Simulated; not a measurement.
Basis sets compared for Cu(pzH)(SiH3) (C3H7CuN2Si). Charge 0, multiplicity 1. Geometry r2SCAN-D4/def2-SVP. The program on 4 threads of Arm Neoverse N1 on a shared host; times are rough, and most runs start from earlier orbitals.

```xyz
14

C    -1.384   -0.589    1.017
C    -2.593   -1.042    0.457
C    -2.421   -0.914   -0.914
Cu    1.260    0.489    0.175
N    -0.529   -0.210    0.057
N    -1.178   -0.415   -1.104
Si    3.352    1.310    0.236
H    -1.086   -0.517    2.063
H    -3.473   -1.413    0.978
H    -3.077   -1.136   -1.753
H    -0.710   -0.192   -1.976
H     3.941    1.441    1.620
H     3.515    2.694   -0.347
H     4.382    0.494   -0.508
```

Binding counts from free atoms (C triplet, Cu doublet, N quartet, Si triplet, H doublet) in the same basis, without a counterpoise term.

| level | functions | energy (Eh) | HOMO (eV) | LUMO (eV) | binding per atom (eV) | wall time |
| --- | --- | --- | --- | --- | --- | --- |
| PBE-D4/def2-SVP | 154 | -2156.8985 | -4.74 | -1.86 | 4.12 | 3.5 s |
| PBE0-D4/def2-SVP | 154 | -2156.9388 | -5.68 | -0.99 | 4.00 | 4.7 s |

Question: Estimate the rows for PBE-D4/def2-TZVP (with forces), PBE0-D4/def2-TZVP.

Answer: 
```
                         level  functions  energy (Eh)  HOMO (eV)  LUMO (eV)  binding per atom (eV)  wall time
PBE-D4/def2-TZVP (with forces)        279   -2157.4987      -4.98      -2.01                   4.05        8 s
             PBE0-D4/def2-TZVP        279   -2157.5256      -5.87      -1.10                   3.93       13 s
```
